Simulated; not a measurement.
The same ligand exchange along the group B, Al, Ga, In.

Gas-phase electronic energies from the program, PBE0-D4/def2-TZVP geometries. CBS: MP2 limit from def2 TZ/QZ plus the TZ coupled-cluster correction, frozen cores. This one scheme is used for every species. DFT in def2-TZVPP. Elements past krypton have def2 core potentials. For Ga, I, In outer-core shells are correlated without core-valence functions, which leaves a few kJ/mol of doubt a bond. Scalar relativity is left out up to krypton.

```json
{"reaction": "`CB(F)I` + H–F → `CB(F)F` + HI", "revPBE-D4 (kcal/mol)": "-19.6", "ωB97X-V (kcal/mol)": "-23.6"}
{"reaction": "`[CH3][Al]([F])[I]` + H–F → `[CH3][Al]([F])[F]` + HI", "revPBE-D4 (kcal/mol)": "-7.0", "ωB97X-V (kcal/mol)": "-8.8"}
{"reaction": "`[CH3][Ga]([F])[I]` + H–F → `[CH3][Ga]([F])[F]` + HI", "revPBE-D4 (kcal/mol)": "10.4", "ωB97X-V (kcal/mol)": "8.4"}
{"reaction": "`[CH3][In]([F])[I]` + H–F → `[CH3][In]([F])[F]` + HI", "revPBE-D4 (kcal/mol)": "18.5", "ωB97X-V (kcal/mol)": "18.4"}
```

**Question.** Give the CCSD(T)/CBS values in the same order. (Best estimate.)

**Answer.** Computed: -20.8, -7.0, 11.7, 22.0 kcal/mol.

Largest T1 diagnostic: 0.016, for `[CH3][In]([F])[F]`.

Wall-clock times of runs on species here (2 to 7 atoms): revPBE-D4/def2-TZVPP single point (10 runs), 0.15 to 2.2 s each; PBE0-D4/def2-TZVP vibrational analysis (10 runs), 1.2 s to 2.4 min each. They ran on 2 to 4 threads of AMD EPYC 7B13 or Arm Neoverse V1 (where recorded). Some hosts were shared with other jobs. The program was a development build.
